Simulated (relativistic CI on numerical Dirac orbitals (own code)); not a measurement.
Bk68+: q coefficients and field-shift factors

Calculated at this level of theory: Dirac-Coulomb-Breit CI, orbitals from a KLI potential per configuration, derivatives by finite differences, unscaled Slater integrals, QED left out (own radial code, finite nucleus).

CI space (outside the closed core [Ar] 3d10): 4s, 4p, 4d, 4f, 5s, 5p, 5d, 5f. Levels of other configurations are missing.

With x = (α/α₀)² − 1 an excitation energy changes as ω = ω₀ + qx; K = 2q/ω₀ is the relative enhancement. Terms are leading LS components, so labels can repeat. The field-shift factor is F = δν/δ⟨r²⟩ for the transition from the lowest level.

Lowest level 4s 2S_1/2.

| Level | ω₀ (cm⁻¹) | q (cm⁻¹) | K | F (GHz/fm²) |
| --- | --- | --- | --- | --- |
| 4p 2P°_1/2 | 1336693 | 399000 | 0.597 | -21600 |
| 4p 2P°_3/2 | 4813661 | 5.444e+06 | 2.26 | -25000 |
| 4d 2D_3/2 | 6675281 | 5.599e+06 | 1.68 | -24900 |
| 4d 2D_5/2 | 7370623 | 6.336e+06 | 1.72 | -24900 |
| 4f 2F°_5/2 | 9299014 | 6.311e+06 | 1.36 | -24600 |
| 4f 2F°_7/2 | 9511501 | 6.516e+06 | 1.37 | -24600 |
| 5s 2S_1/2 | 17204153 | 3.376e+06 | 0.392 | -12900 |
| 5p 2P°_1/2 | 17859238 | 3.546e+06 | 0.397 | -23000 |
| 5p 2P°_3/2 | 19517820 | 5.916e+06 | 0.606 | -24700 |
| 5d 2D_3/2 | 20418701 | 5.986e+06 | 0.586 | -24600 |
| 5d 2D_5/2 | 20761031 | 6.349e+06 | 0.612 | -24600 |
| 5f 2F°_5/2 | 21626874 | 6.335e+06 | 0.586 | -24500 |
| 5f 2F°_7/2 | 21745064 | 6.451e+06 | 0.593 | -24500 |

At this charge energies of transitions that change n are usually good to better than 1 %, and those within a shell (Δn = 0) to a few per cent.
